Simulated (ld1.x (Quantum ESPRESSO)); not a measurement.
Pseudopotential generation for Bi: PAW, PBE, fully relativistic.

ld1.x (Quantum ESPRESSO) 7.5 input, shortened:

```
&input
   title='Bi', zed=83., rel=2, dft='PBE', iswitch=3,
   config='[Xe] 4f14 5d10 6s1 6p4', rel_dist='average'
 /
 &inputp
   pseudotype=3, lpaw=.true., tm=.true., lloc=-1, rcloc=1.55,
   nlcc=.true., new_core_ps=.true., rcore=1.10,
   which_augfun='PSQ', rmatch_augfun=1.55
 /
6
6S  1  0   1.00   0.00  1.70  2.10  0.0
6S  1  0   0.00   0.80  1.70  2.10  0.0
6P  2  1   4.00   0.00  1.85  2.45  0.0
6P  2  1   0.00  -0.05  1.85  2.45  0.0
5D  3  2  10.00   0.00  1.45  1.90  0.0
5D  3  2   0.00  -1.45  1.45  1.90  0.0
 &test
   configts(1)='5d10 6s1 6p4'
 /
```

Open shells are filled in proportion to 2j + 1 (rel_dist='average').

All-electron outer shells of the reference configuration (PBE, scalar-relativistic, ld1.x):

```
shell  level (eV)  outermost node (bohr)  outermost maximum (bohr)
   4f     -154.36                      –                      0.34
   5p      -97.60                   0.48                      0.86
   5d      -28.70                   0.51                      1.03
   6s      -15.50                   0.98                      1.86
   6p       -5.24                   1.14                      2.41
```

(1) Tests: 5d10 6s2 6p3; 5d10 6s2 6p2; 5d10 6s2 6p1; 5d9 6s2 6p3; 5d10 6s2 6p0; 5d9 6s2 6p4; 5d10 6s2 6p2.5. Which has the largest error in its energy relative to the reference configuration, and how large is it?

The ghost test of this file was not conclusive.

Results:

(1) 5d9 6s2 6p3, with -39 meV (all-electron minus pseudo) on +23.32 eV.

The run behind this needed 2.5 s of wall time on one thread (processor not recorded).
